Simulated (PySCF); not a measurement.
The same groups moved round the core (silole formyl+trifluoromethyl). All species are isolated molecules in the gas phase. One relaxed conformer stands for each flexible species; it need not be the lowest. Strings in code marks are SMILES.

Computed with PBE-D3(BJ)/def2-TZVP // B3LYP-D3(BJ)/def2-SVP (PySCF 2.14.0). All candidates: neutral, multiplicity 1. Excitations are Tamm–Dancoff values on a coarser integration grid. The basis has no diffuse functions, so Rydberg states are missing or too high.

- HOMO = -5.87 eV
- T1 excitation (TDA) = 2.42 eV
- HOMO–LUMO gap = 2.62 eV

Identify which member has these values.
A. `O=C[Si@@H]1C=CC(C(F)(F)F)=C1` (O–C–Si–C torsion 129°)
B. `O=CC1=C[Si@@H](C(F)(F)F)C=C1` (O–C–C–C torsion 180°)
C. `O=CC1=C[SiH2]C(C(F)(F)F)=C1` (O–C–C–C torsion 180°)
D. `O=CC1=C[SiH2]C=C1C(F)(F)F` (O–C–C–C torsion 0°)

A, `O=C[Si@@H]1C=CC(C(F)(F)F)=C1` (O–C–Si–C torsion 129°). The others give `O=CC1=C[SiH2]C=C1C(F)(F)F` (O–C–C–C torsion 0°): -6.18 eV, 2.19 eV, 2.36 eV; `O=CC1=C[SiH2]C(C(F)(F)F)=C1` (O–C–C–C torsion 180°): -6.33 eV, 2.31 eV, 2.50 eV; `O=CC1=C[Si@@H](C(F)(F)F)C=C1` (O–C–C–C torsion 180°): -6.26 eV, 2.28 eV, 2.47 eV
